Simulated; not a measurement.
The numbers below are computed, except where a source is named.
These are the eigenvalues of the occupied orbitals of an atom or ion with whole-number occupations (hartree). Level of theory: Dirac Kohn-Sham, PBE, spin-unpolarised, spherical densities, point nucleus (a radial shooting solver on a logarithmic mesh with Libxc functionals).

1s1/2: -3540.895
2s1/2: -658.8076
2p1/2: -634.3314
2p3/2: -538.6854
3s1/2: -176.3825
3p1/2: -165.3281
3p3/2: -143.7173
3d3/2: -125.8034
3d5/2: -121.2515
4s1/2: -56.98101
4p1/2: -52.11765
4p3/2: -46.64023
4d3/2: -38.76312
4d5/2: -37.72654
4f5/2: -27.43164
4f7/2: -27.17487
5s1/2: -25.31852

Which element is it, and in what charge state? The configuration may be excited. Open shells, if any, are shared by 2j + 1.

Answer. Z = 85, astatine, charge +23: At23+ in [Kr] 4d10 4f14 5s2. The list shows which subshells hold electrons but not how many an open one holds; the 1s level, -3540.9 hartree, gives Z - s = 84.2 by -(Z - s)^2/2, which with screening and relativity narrows Z to a few neighbours, and the depths of the outer levels then fix element, charge and occupations together.

Time and hardware: the calculation behind this took 0.18 s of wall time on one thread (processor not recorded).
